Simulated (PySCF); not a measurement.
Dipole polarisabilities along the 6p block, charge +1

Calculated with PySCF 2.14 for the ground configurations, without spin-orbit coupling: coupled response for Hartree-Fock and DFT, finite fields for MP2 and CCSD(T), with Tl 5s2 5p6 5d10; Pb 5s2 5p6 5d10; Bi 5s2 5p6 5d10; Po 5s2 5p6 5d10; At 5s2 5p6 5d10; Rn 5s2 5p6 5d10 frozen. Mean α in bohr³, C₆ of like pairs in atomic units.

```
                                                                                  species  α UHF  α PBE  α PBE0  α MP2  α CCSD(T)  C₆ UHF  C₆ PBE  C₆ PBE0
    Tl⁺ [Xe] 4f14 5d10 6s2 (def2-TZVPPD with the def2 core potential (60 electrons), ECP)  24.11  19.91   20.65  23.50      23.12   194.9   160.1    166.0
Pb⁺ [Xe] 4f14 5d10 6s2 6p1 (def2-TZVPPD with the def2 core potential (60 electrons), ECP)  28.72  27.95   27.64  28.48      28.36   253.4   239.8    238.7
Bi⁺ [Xe] 4f14 5d10 6s2 6p2 (def2-TZVPPD with the def2 core potential (60 electrons), ECP)  27.61  28.08   27.50  27.47      27.44   260.0   260.8    255.9
Po⁺ [Xe] 4f14 5d10 6s2 6p3 (def2-TZVPPD with the def2 core potential (60 electrons), ECP)  25.02  25.98   25.37  24.94      24.94   244.3   252.5    246.4
At⁺ [Xe] 4f14 5d10 6s2 6p4 (def2-TZVPPD with the def2 core potential (60 electrons), ECP)  23.48  24.55   23.97  23.49      23.43   234.3   245.6    239.2
Rn⁺ [Xe] 4f14 5d10 6s2 6p5 (def2-TZVPPD with the def2 core potential (60 electrons), ECP)  21.50  22.53   22.01  21.56      21.52   217.3   229.2    223.1
```

The values depend on the diffuse functions of the basis.
